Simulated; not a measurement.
**Nudged elastic band run: C2H7FSi**

Input:

```yaml
crystal:
  periodic: [false, false, false]
  atoms:
    - { symbol: Si, position_ang: [0.12003, 0.003648, 0.005752] }
    - { symbol: F, position_ang: [0.236684, -0.105629, 1.618286] }
    - { symbol: H, position_ang: [1.510853, 0.107753, -0.524243] }
    - { symbol: C, position_ang: [-0.849658, 1.542363, -0.422761] }
    - { symbol: H, position_ang: [-1.876815, 1.486869, -0.044946] }
    - { symbol: H, position_ang: [-0.383201, 2.438363, 0.000705] }
    - { symbol: H, position_ang: [-0.898965, 1.673815, -1.510349] }
    - { symbol: C, position_ang: [-0.703264, -1.543628, -0.641998] }
    - { symbol: H, position_ang: [-1.709254, -1.664022, -0.224102] }
    - { symbol: H, position_ang: [-0.797247, -1.499739, -1.734417] }
    - { symbol: H, position_ang: [-0.124663, -2.439892, -0.392327] }
basis:
  gaussian: { orbitals: "6-31G*" }
hamiltonian:
  xc: pbe0
neb:
  order_check: false
  images: 5
  f_tol: 0.05
  max_iterations: 60
  final_atoms:
    - { symbol: Si, position_ang: [0.26487214, 0.02598406, -0.97383043] }
    - { symbol: F, position_ang: [1.1863453, 0.0729922, 1.10270965] }
    - { symbol: H, position_ang: [1.99339791, 0.08949198, 0.60888562] }
    - { symbol: C, position_ang: [-0.96855283, 1.43925138, -0.61240132] }
    - { symbol: H, position_ang: [-1.76162063, 1.40712481, -1.37466726] }
    - { symbol: H, position_ang: [-1.4610668, 1.32969691, 0.36207704] }
    - { symbol: H, position_ang: [-0.50594402, 2.42960634, -0.66529072] }
    - { symbol: C, position_ang: [-0.86807755, -1.4673753, -0.60863403] }
    - { symbol: H, position_ang: [-1.50284981, -1.33626045, 0.27611058] }
    - { symbol: H, position_ang: [-1.54127792, -1.58589475, -1.47200795] }
    - { symbol: H, position_ang: [-0.31072579, -2.40471618, -0.5133512] }
  initial_path:
    images:
      - { positions_ang: [[0.12003, 0.003648, 0.005752], [0.236684, -0.105629, 1.618286], [1.510853, 0.107753, -0.524243], [-0.849658, 1.542363, -0.422761], [-1.876815, 1.486869, -0.044946], [-0.383201, 2.438363, 0.000705], [-0.898965, 1.673815, -1.510349], [-0.703264, -1.543628, -0.641998], [-1.709254, -1.664022, -0.224102], [-0.797247, -1.499739, -1.734417], [-0.124663, -2.439892, -0.392327]] }
      - { positions_ang: [[0.08074863, 0.00235559, 0.00279698], [0.49480056, -0.07150692, 1.57066267], [1.54835016, 0.0723667, -0.2314681], [-0.86154345, 1.53693062, -0.48692122], [-1.8975257, 1.41501288, -0.31460152], [-0.54329105, 2.39497519, 0.05784587], [-0.72641346, 1.75142085, -1.51625014], [-0.76205966, -1.53765603, -0.63645445], [-1.59716664, -1.78976542, -0.07445832], [-1.07982652, -1.41047506, -1.61419037], [-0.13157286, -2.36375739, -0.62736139]] }
      - { positions_ang: [[0.04146727, 0.00106318, -0.00015803], [0.75291711, -0.03738485, 1.52303934], [1.58584731, 0.03698039, 0.0613068], [-0.87342889, 1.53149823, -0.55108143], [-1.91823639, 1.34315676, -0.58425704], [-0.70338109, 2.35158739, 0.11498674], [-0.55386193, 1.8290267, -1.52215129], [-0.82085533, -1.53168407, -0.63091091], [-1.48507929, -1.91550883, 0.07518535], [-1.36240604, -1.32121113, -1.49396374], [-0.13848273, -2.28762279, -0.86239579]] }
      - { positions_ang: [[0.0021859, -0.00022922, -0.00311305], [1.01103367, -0.00326277, 1.47541601], [1.62334447, 0.00159409, 0.3540817], [-0.88531434, 1.52606585, -0.61524165], [-1.93894709, 1.27130063, -0.85391256], [-0.86347114, 2.30819958, 0.17212761], [-0.38131039, 1.90663256, -1.52805243], [-0.87965099, -1.5257121, -0.62536736], [-1.37299193, -2.04125225, 0.22482903], [-1.64498557, -1.23194719, -1.37373711], [-0.14539259, -2.21148818, -1.09743018]] }
      - { positions_ang: [[0.08974798, 0.00850854, -0.32668551], [1.06947088, 0.02215555, 1.35118056], [1.74669562, 0.03089339, 0.43901634], [-0.9130605, 1.49712769, -0.61429487], [-1.87983827, 1.31657536, -1.02749746], [-1.06266969, 1.98203203, 0.23544409], [-0.42285494, 2.08095715, -1.24046519], [-0.87579318, -1.5062665, -0.61978959], [-1.41627789, -1.80625498, 0.24192288], [-1.61041635, -1.34992971, -1.40649405], [-0.20050366, -2.27589751, -0.90273719]] }
      - { positions_ang: [[0.17731006, 0.0172463, -0.65025797], [1.12790809, 0.04757388, 1.22694511], [1.87004677, 0.06019268, 0.52395098], [-0.94080667, 1.46818953, -0.6133481], [-1.82072945, 1.36185008, -1.20108236], [-1.26186825, 1.65586447, 0.29876057], [-0.46439948, 2.25528174, -0.95287796], [-0.87193536, -1.4868209, -0.61421181], [-1.45956385, -1.57125771, 0.25901673], [-1.57584713, -1.46791223, -1.439251], [-0.25561472, -2.34030684, -0.70804419]] }
      - { positions_ang: [[0.26487214, 0.02598406, -0.97383043], [1.1863453, 0.0729922, 1.10270965], [1.99339791, 0.08949198, 0.60888562], [-0.96855283, 1.43925138, -0.61240132], [-1.76162063, 1.40712481, -1.37466726], [-1.4610668, 1.32969691, 0.36207704], [-0.50594402, 2.42960634, -0.66529072], [-0.86807755, -1.4673753, -0.60863403], [-1.50284981, -1.33626045, 0.27611058], [-1.54127792, -1.58589475, -1.47200795], [-0.31072579, -2.40471618, -0.5133512]] }
```

Command:

```bash
$ dft run input.yaml --threads 1 --pin off --max-ram 2048MiB --backend cpu --events-out ev --progress --plain --runs-dir out
```

Output, in part (warnings, iteration lines, the closing report on the highest movable image, with atoms numbered from 0):

```
NEB end point (image 0): max|allowed force component| = 2.537e-2 eV/Å (the criterion of neb.relax_end_points is 1.000e-2)
NEB end point (image 6): max|allowed force component| = 2.039e-2 eV/Å (the criterion of neb.relax_end_points is 1.000e-2)
NEB iter   1: max|band force component| = 4.824e0 eV/Å  barrier→ = 5.0912 eV  barrier← = 1.3094 eV  Δτ_max = 0.2000 Å  (178 SCF iters)
NEB iter   2: max|band force component| = 3.290e0 eV/Å  barrier→ = 4.0169 eV  barrier← = 0.2351 eV  Δτ_max = 0.2000 Å  (132 SCF iters)
NEB iter   3: max|band force component| = 2.096e0 eV/Å  barrier→ = 3.8574 eV  barrier← = 0.0756 eV  Δτ_max = 0.2000 Å  (134 SCF iters)
NEB iter   4: max|band force component| = 1.864e0 eV/Å  barrier→ = 3.8272 eV  barrier← = 0.0454 eV  Δτ_max = 0.1953 Å  (132 SCF iters)
NEB iter   5: max|band force component| = 2.450e0 eV/Å  barrier→ = 3.8048 eV  barrier← = 0.0229 eV  Δτ_max = 0.0993 Å  (128 SCF iters)
NEB iter   6: max|band force component| = 5.094e-1 eV/Å  barrier→ = 3.8012 eV  barrier← = 0.0194 eV  Δτ_max = 0.1227 Å  (118 SCF iters)
NEB iter   7: max|band force component| = 1.761e-1 eV/Å  barrier→ = 3.7987 eV  barrier← = 0.0169 eV  CI = image 5  Δτ_max = 0.1605 Å  (120 SCF iters)
NEB iter   8: max|band force component| = 1.657e-1 eV/Å  barrier→ = 3.8110 eV  barrier← = 0.0292 eV  CI = image 5  Δτ_max = 0.0812 Å  (123 SCF iters)
NEB iter   9: max|band force component| = 1.830e-1 eV/Å  barrier→ = 3.8135 eV  barrier← = 0.0317 eV  CI = image 5  Δτ_max = 0.0811 Å  (114 SCF iters)
NEB iter  10: max|band force component| = 1.703e-1 eV/Å  barrier→ = 3.8140 eV  barrier← = 0.0322 eV  CI = image 5  Δτ_max = 0.0811 Å  (116 SCF iters)
NEB iter  11: max|band force component| = 1.742e-1 eV/Å  barrier→ = 3.8142 eV  barrier← = 0.0324 eV  CI = image 5  Δτ_max = 0.1612 Å  (118 SCF iters)
NEB iter  12: max|band force component| = 1.946e-1 eV/Å  barrier→ = 3.8154 eV  barrier← = 0.0336 eV  CI = image 5  Δτ_max = 0.1606 Å  (129 SCF iters)
NEB iter  13: max|band force component| = 3.567e0 eV/Å  barrier→ = 3.8825 eV  barrier← = 0.1007 eV  CI = image 4  Δτ_max = 0.0808 Å  (128 SCF iters)
NEB iter  14: max|band force component| = 2.646e0 eV/Å  barrier→ = 3.8838 eV  barrier← = 0.1019 eV  CI = image 4  Δτ_max = 0.1605 Å  (119 SCF iters)
NEB iter  15: max|band force component| = 8.709e-1 eV/Å  barrier→ = 3.8494 eV  barrier← = 0.0676 eV  CI = image 4  Δτ_max = 0.1968 Å  (128 SCF iters)
NEB iter  16: max|band force component| = 8.857e-1 eV/Å  barrier→ = 3.8425 eV  barrier← = 0.0606 eV  CI = image 4  Δτ_max = 0.1972 Å  (126 SCF iters)
NEB iter  17: max|band force component| = 6.706e-1 eV/Å  barrier→ = 3.8760 eV  barrier← = 0.0942 eV  CI = image 4  Δτ_max = 0.1630 Å  (127 SCF iters)
NEB iter  18: max|band force component| = 2.198e-1 eV/Å  barrier→ = 3.9167 eV  barrier← = 0.1349 eV  CI = image 4  Δτ_max = 0.1931 Å  (126 SCF iters)
NEB iter  19: max|band force component| = 3.233e-1 eV/Å  barrier→ = 3.9146 eV  barrier← = 0.1328 eV  CI = image 4  Δτ_max = 0.0668 Å  (125 SCF iters)
NEB iter  20: max|band force component| = 6.644e-2 eV/Å  barrier→ = 3.9164 eV  barrier← = 0.1346 eV  CI = image 4  Δτ_max = 0.0579 Å  (122 SCF iters)
NEB iter  21: max|band force component| = 2.631e-2 eV/Å  barrier→ = 3.9159 eV  barrier← = 0.1340 eV  CI = image 4  Δτ_max = 0.0464 Å  (121 SCF iters)
NEB iter  22: max|band force component| = 3.253e-1 eV/Å  barrier→ = 3.9155 eV  barrier← = 0.1336 eV  CI = image 4  Δτ_max = 0.0661 Å  (28 SCF iters)
NEB iter  23: max|band force component| = 8.522e-2 eV/Å  barrier→ = 3.9151 eV  barrier← = 0.1333 eV  CI = image 4  Δτ_max = 0.0141 Å  (125 SCF iters)
NEB iter  24: max|band force component| = 6.286e-2 eV/Å  barrier→ = 3.9150 eV  barrier← = 0.1332 eV  CI = image 4  Δτ_max = 0.0135 Å  (106 SCF iters)
NEB iter  25: max|band force component| = 7.658e-3 eV/Å  barrier→ = 3.9150 eV  barrier← = 0.1332 eV  CI = image 4  Δτ_max = 0.0000 Å  (231 SCF iters)
Total energy: -12771.88515375 eV, -469.3581223055 hartree
Atom 0 at     0.328455     0.037614    -0.512593 Å, force    -0.007651    -0.002087     0.003896 eV/Å
Atom 1 at     0.714012    -0.151895     1.456006 Å, force     0.006261     0.001686    -0.004220 eV/Å
Atom 2 at     1.531738    -0.054875     0.713153 Å, force    -0.005194    -0.000388     0.002416 eV/Å
Atom 3 at    -0.860153     1.508244    -0.508464 Å, force    -0.000312     0.002192    -0.000328 eV/Å
Atom 4 at    -1.714755     1.331096     0.156501 Å, force     0.001127    -0.002163     0.000249 eV/Å
Atom 5 at    -0.366025     2.436720    -0.207955 Å, force     0.001574     0.002049    -0.000274 eV/Å
Atom 6 at    -1.260417     1.658415    -1.520461 Å, force     0.001424     0.000053     0.000059 eV/Å
Atom 7 at    -0.783157    -1.463746    -0.805632 Å, force     0.000043     0.000871     0.001376 eV/Å
Atom 8 at    -1.633488    -1.470884    -0.112091 Å, force     0.001051    -0.000048    -0.001528 eV/Å
Atom 9 at    -1.193524    -1.423955    -1.823827 Å, force     0.001260    -0.001073    -0.000811 eV/Å
Atom 10 at    -0.238187    -2.406833    -0.705036 Å, force     0.000417    -0.001093    -0.000835 eV/Å
Dipole moment:    -0.202616     0.011407    -0.161767 e Å
```

The forces met the threshold. The band force fell under the threshold earlier too, but the program's further tests of the path sent the band on. Neighbouring images differ by up to 1.8 eV, so the band resolves the path poorly. A vibrational analysis at the climbing image gives one clearly imaginary mode, 854i cm⁻¹: a first-order saddle point. The orbitals stay closed-shell, which can raise the energy where a bond breaks towards radicals; this wasn't checked here.

Final band (atoms are numbered from 1 in the order of the input):

```json
{"image": "0", "path coordinate (Å)": "0.00", "energy (kcal/mol)": "0.0", "Si1–F2 (Å)": "1.62", "Si1–H3 (Å)": "1.49", "F2–H3 (Å)": "2.50"}
{"image": "1", "path coordinate (Å)": "0.52", "energy (kcal/mol)": "0.9", "Si1–F2 (Å)": "1.62", "Si1–H3 (Å)": "1.49", "F2–H3 (Å)": "2.46"}
{"image": "2", "path coordinate (Å)": "1.03", "energy (kcal/mol)": "11.2", "Si1–F2 (Å)": "1.63", "Si1–H3 (Å)": "1.49", "F2–H3 (Å)": "2.16"}
{"image": "3", "path coordinate (Å)": "1.55", "energy (kcal/mol)": "53.3", "Si1–F2 (Å)": "1.73", "Si1–H3 (Å)": "1.51", "F2–H3 (Å)": "1.63"}
{"image": "4", "path coordinate (Å)": "2.06", "energy (kcal/mol)": "90.3", "Si1–F2 (Å)": "2.01", "Si1–H3 (Å)": "1.72", "F2–H3 (Å)": "1.11"}
{"image": "5", "path coordinate (Å)": "3.66", "energy (kcal/mol)": "87.8", "Si1–F2 (Å)": "2.31", "Si1–H3 (Å)": "2.33", "F2–H3 (Å)": "0.95"}
{"image": "6", "path coordinate (Å)": "5.26", "energy (kcal/mol)": "87.2", "Si1–F2 (Å)": "2.27", "Si1–H3 (Å)": "2.34", "F2–H3 (Å)": "0.95"}
```

Time of the run: 8 min on 1 thread of AMD EPYC 7R43 64-Core Processor (Zen 3), with other jobs on the host, peak memory 0.17 GiB.
